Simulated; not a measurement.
**Abstraction of Br: BBrCl2 + GeH(CH3)2 → BCl2 + GeH(CH3)2Br**

Species: BBrCl2 `ClB(Cl)Br`, singlet; GeH(CH3)2, doublet; BCl2 `Cl[B]Cl`, doublet; GeH(CH3)2Br, singlet. A radical takes Br: the energy is the difference in strength between the B–Br bond broken and the Ge–Br bond made.

Shapes, held fixed at every level: PBE0-D4/def2-TZVP. Programs: an electronic-structure code. Electronic energies: no zero-point or thermal term.

(1) Estimate ΔE of this reaction.

## Answers

(1) The highest level, CCSD(T)/def2-TZVPP, gives ΔE = +41.0 kJ/mol; the levels span +16.2 to +47.7. The column of differences is taken from that level and isn't an error. No measured value is set beside it here. Open shells run unrestricted. Relativity is left out for Br, Ge. Outer-core shells of Br, Ge are correlated, in sets that cover them unevenly. Core time is wall time times threads, on shared x86 and Arm servers, and rough.

| level | kind | ΔE (kJ/mol) | less CCSD(T)/def2-TZVPP | core time (sum over the molecules) |
| --- | --- | --- | --- | --- |
| HF/def2-TZVPP | Hartree–Fock | +16.2 | -24.8 | – |
| PBE-D4/def2-TZVPP | GGA | +47.7 | +6.7 | 26 s |
| B3LYP-D4/def2-TZVPP | global hybrid | +42.5 | +1.5 | 47 s |
| PBE0-D4/def2-TZVPP | global hybrid | +42.6 | +1.6 | 34 s |
| wB97X-V/def2-TZVPP | range-separated hybrid | +40.1 | -0.9 | 80 s |
| CCSD/def2-TZVPP | coupled cluster or CI | +38.6 | -2.4 | – |
| CCSD(T)/def2-TZVPP | coupled cluster or CI | +41.0 | 0.0 | 13 min |

Run times: 23 timed runs behind this (inputs of 3 to 11 atoms) took 1.5 s to 4.5 min of wall time each (median 6.5 s), on 2 to 4 threads of AMD EPYC 7R13 or Arm Neoverse V1 (where recorded), plus one NVIDIA H100 GPU for 2 of the runs. Some hosts and some GPUs were shared, so the times are rough. The program was a development build.
